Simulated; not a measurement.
A set of 12 reactions (ligand exchange), with CCSD(T)/CBS values in kJ/mol:

| reaction | ΔE |
| --- | --- |
| `CB/C=C/[SiH3]` + `O[SiH2]F` → `CBO[SiH2]F` + `C=C[SiH3]` | -118.4 |
| `[CH3][In]([F])[F]` + CH₃NH₂ → `C[NH][In]([CH3])[F]` + H–F | 46.3 |
| `C[CH2][In]([F])[SH]` + NH₃ → `[NH2][In]([F])[SH]` + `CC` | -23.5 |
| `C[C](=N)[AlH2]` + `CB(N)F` → `CB(F)[NH][AlH2]` + `CC=N` | -107.6 |
| `BOB[SiH2][AlH2]` + `[SiH3][AlH][SH]` → `[AlH2][S][AlH][SiH3]` + `BOB[SiH3]` | -114.1 |
| `B[SiH](O)F` + `CN[SiH2]F` → `BN(C)[SiH2]F` + `O[SiH2]F` | -170.4 |
| `O[SiH2]C[SiH2]O` + `CO[SiH2]N` → `CO[SiH2]N[SiH2]O` + `C[SiH2]O` | -51.2 |
| `F[CH]1[CH2][Al]1[SiH3]` + `N[Si](N)(O)O` → `N[Si](N)(O)O[SiH3]` + `F[CH]1[CH2][AlH]1` | -88.5 |
| `O[SiH2][SiH2]F` + `CN[SiH3]` → `CN([SiH3])[SiH2]O` + `F[SiH3]` | -93.8 |
| `F[SiH](Cl)[O][GeH3]` + `[SH][GeH3]` → `F[SiH](Cl)[S][GeH3]` + `[OH][GeH3]` | 68.2 |
| `CC[SiH2]F` + `[OH][GeH3]` → `F[SiH2][O][GeH3]` + `CC` | -133.7 |
| `CB(O)[SiH3]` + `[CH3][Mg][OH]` → `[CH3][Mg][O][SiH3]` + `CBO` | -149.0 |

Isolated molecules relaxed with PBE0-D4/def2-TZVP; ΔE leaves out vibrations. CCSD(T)/CBS is the MP2 limit (def2-TZVPP, def2-QZVPP) plus CCSD(T) − MP2 in def2-TZVPP, frozen cores. This one scheme is used for every species. DFT in def2-TZVPP. B3LYP here is the variant with VWN-RPA as its local correlation; programs differ in this. def2 core potentials past Kr. For Ge, In, Mg outer-core shells are correlated without core-valence functions, which leaves a few kJ/mol of doubt a bond. Scalar relativity is left out up to krypton. Each species was taken in one conformer, which may not be the lowest. Close contacts that the SMILES don't draw, and that count in the energies: Al···F 2.01 Å in `CB(F)[NH][AlH2]`; H···Al 2.01 Å in `[AlH2][S][AlH][SiH3]`.

Problem. Give the mean, mean absolute and largest difference (level minus CCSD(T)/CBS, kJ/mol) for: B3LYP-D4, ωB97M-V, PBE, r2SCAN, B3LYP, HF/def2-TZVPP, MP2/def2-TZVPP, SCS-MP2/def2-TZVPP, CCSD(T)/def2-TZVPP, HF/def2-QZVPP, SCS-MP2/def2-QZVPP, HF/CBS(def2), MP2/CBS(def2), CCSD/CBS(def2). (An estimate is asked.)

Solution. Computed: 
| level | mean | mean absolute | largest |
| --- | --- | --- | --- |
| B3LYP-D4 | 4.0 | 5.0 | 17.4 |
| ωB97M-V | 0.6 | 3.0 | 11.4 |
| PBE | 14.1 | 16.1 | 31.2 |
| r2SCAN | 4.4 | 5.3 | 16.7 |
| B3LYP | 6.6 | 8.4 | 26.6 |
| HF/def2-TZVPP | -2.6 | 15.4 | 28.9 |
| MP2/def2-TZVPP | -4.3 | 4.7 | -11.6 |
| SCS-MP2/def2-TZVPP | -3.9 | 5.3 | -11.1 |
| CCSD(T)/def2-TZVPP | 0.2 | 1.5 | 5.1 |
| HF/def2-QZVPP | -3.4 | 16.1 | 30.9 |
| SCS-MP2/def2-QZVPP | -4.3 | 5.4 | -12.7 |
| HF/CBS(def2) | -3.5 | 16.2 | 31.2 |
| MP2/CBS(def2) | -4.6 | 5.2 | -12.5 |
| CCSD/CBS(def2) | 0.0 | 2.3 | 4.8 |

The largest T1 diagnostic in the set is 0.017, for `BOB[SiH2][AlH2]` (customary mark 0.02).

CCSD(T)/CBS is a level of theory with its own doubt, and the functionals carry their triple-zeta basis error, so these figures describe this set and don't rank the functionals.

Wall times of runs on species here (2 to 15 atoms): PBE0-D4/def2-TZVPP single point (45 runs), 0.15 to 12 s each on 2 to 4 threads, plus one NVIDIA H100 GPU for 4 of the runs; B97M-V/def2-TZVPP single point (34 runs), 0.45 to 20 s each on 2 to 4 threads; wB97M-V/def2-TZVPP single point (45 runs), 0.55 to 29 s each on 2 to 4 threads, plus one NVIDIA H100 GPU for 4 of the runs; CCSD(T)/def2-TZVPP single point (45 runs), 0.25 s to 10 min each on 2 to 4 threads, plus one NVIDIA H100 GPU for 11 of the runs; CCSD(T)/def2-QZVPP single point (10 runs), 0.75 s to 4.8 min each on 2 to 4 threads, plus one NVIDIA H100 GPU for 5 of the runs; PBE0-D4/def2-TZVP vibrational analysis (34 runs), 1.2 s to 6.2 min each on 2 to 4 threads, plus one NVIDIA H100 GPU for 2 of the runs. They ran on various AMD EPYC, Arm Neoverse and Intel Xeon processors (where recorded). Some hosts and some GPUs were shared, so the times are rough. The program was a development build.
